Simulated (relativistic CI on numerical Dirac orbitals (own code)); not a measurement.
**Sensitivity of the levels of Po16+ to α**

These numbers are calculated, not measured: Dirac-Coulomb-Breit CI, separate exchange-only KLI orbitals for each configuration, derivatives by finite differences, unscaled Slater integrals, QED left out (own radial code, finite nucleus).

Configurations in the expansion (outside the closed core [Kr] 4d10 4f14): 5s2 5p6, 5s2 5p5 5d, 5s 5p6 5d, 5s2 5p5 5f, 5s 5p6 5f, 5s2 5p5 6s, 5p6 5d2, 5p5 5d3, 5p5 5d2 5f, 5p5 5d2 6s. Double excitations out of closed p, d and f shells are left out; levels of such configurations are missing from the list, as are those of other unlisted configurations, and high levels can miss mixing partners.

With x = (α/α₀)² − 1 an excitation energy changes as ω = ω₀ + qx; K = 2q/ω₀ is the relative enhancement. Terms are leading LS components, so labels can repeat.

Lowest level 5s2 5p6 1S_0.

```tsv
Level	ω₀ (cm⁻¹)	q (cm⁻¹)	K
5s2 5p5 5d 3P°_0	571978	19760	0.0691
5s2 5p5 5d 3P°_1	587143	25580	0.0871
5s2 5p5 5d 3F°_3	602046	21900	0.0727
5s2 5p5 5d 3D°_2	606844	23110	0.0762
5s2 5p5 5d 3F°_4	630064	63210	0.201
5s2 5p5 5d 1D°_2	640202	63230	0.198
5s2 5p5 5d 3D°_3	661851	61930	0.187
5s2 5p5 5d 3D°_1	723457	94640	0.262
5s2 5p5 5d 3F°_2	857236	367300	0.857
5s2 5p5 5d 3D°_2	903060	408900	0.906
5s2 5p5 5d 3F°_3	911665	408900	0.897
5s2 5p5 5d 1P°_1	948682	322700	0.68
5s2 5p5 6s 3P°_2	1198528	-145100	-0.242
5s2 5p5 6s 1P°_1	1206544	-141900	-0.235
5s 5p6 5d 3D_1	1271592	320500	0.504
5s 5p6 5d 3D_2	1287908	340100	0.528
5s 5p6 5d 3D_3	1320936	350400	0.531
5s2 5p5 5f 3G_5	1369393	57210	0.0836
5s2 5p5 5f 3G_4	1370216	51130	0.0746
5s 5p6 5d 1D_2	1373835	375800	0.547
5s2 5p5 5f 1F_3	1381482	52740	0.0764
5s2 5p5 5f 3F_4	1391398	56310	0.0809
5s2 5p5 5f 3D_1	1393772	177300	0.254
```

At this charge energies of transitions that change n are usually good to better than 1 %, and those within a shell (Δn = 0) to a few per cent.
